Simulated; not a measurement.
Values are calculated unless marked as measured or tabulated.
Ionisation ladder of nobelium, from No88+ to No101+. Each ion is in the ground configuration listed by NIST, and IE = E(next ion) - E(this ion), with E = 0 for the bare nucleus. Code: a radial shooting solver on a logarithmic mesh with Libxc functionals. Model: Dirac Kohn-Sham, BLYP, spin-unpolarised, spherical densities, finite nucleus; open shells fill j = l - 1/2 first; Fermi nuclear charge, rms radius 5.9 fm (estimated from 0.836 A^(1/3) + 0.57 fm).

species	configuration	E (hartree)	IE, Delta-SCF (eV)	-e(HOMO) (eV)	HOMO	IE, NIST (eV)	kind	error (eV)
No88+	[Ne] 3s2 3p2	-25544.6710	15018.9	14912.1	3p1/2	15000	theory	+18.9
No89+	[Ne] 3s2 3p1	-24992.7365	15232.3	15125.7	3p1/2	15200	theory	+32.3
No90+	[Ne] 3s2	-24432.9597	15696.6	15600.3	3s1/2	15600	theory	+96.6
No91+	[Ne] 3s1	-23856.1204	15885.8	15792.2	3s1/2	15800	theory	+85.8
No92+	[Ne]	-23272.3275	31779	31537	2p3/2	31700	theory	+79.2
No93+	[He] 2s2 2p5	-22104.4627	32264	32021	2p3/2	32200	theory	+63.8
No94+	[He] 2s2 2p4	-20918.7893	32750	32507	2p3/2	32700	theory	+49.6
No95+	[He] 2s2 2p3	-19715.2633	33236	32993	2p3/2	33200	theory	+35.9
No96+	[He] 2s2 2p2	-18493.8658	40731	40411	2p1/2	40500	theory	+230.7
No97+	[He] 2s2 2p1	-16997.0394	41370	41051	2p1/2	41200	theory	+170.4
No98+	[He] 2s2	-15476.7036	42258	42013	2s1/2	42100	theory	+157.7
No99+	[He] 2s1	-13923.7605	42729	42499	2s1/2	42632	theory	+96.8
No100+	[He]	-12353.5072	167123	166102	1s1/2	166050	theory	+1073.0
No101+	1s1	-6211.8509	169033	168128	1s1/2	168804	theory	+229.1

Reference values: NIST Atomic Spectra Database (exp. = measured, semi-emp. = semi-empirical, theory = theoretical value adopted there). The ionisation energy per charge of the ion left behind rises most, in proportion, at No100+ ([He]), from 427.29 to 1654.7 eV. Spin polarisation and multiplet splitting are left out, so open shells lie too high by an amount that depends on their filling.

Beside tabulated values, note that spin-unpolarised runs miss the spin-polarisation part of the exchange energy of open shells.

Cost: 14 timed runs behind this took 0.02 to 0.05 s of wall time each (median 0.03 s), on one thread (processor not recorded).
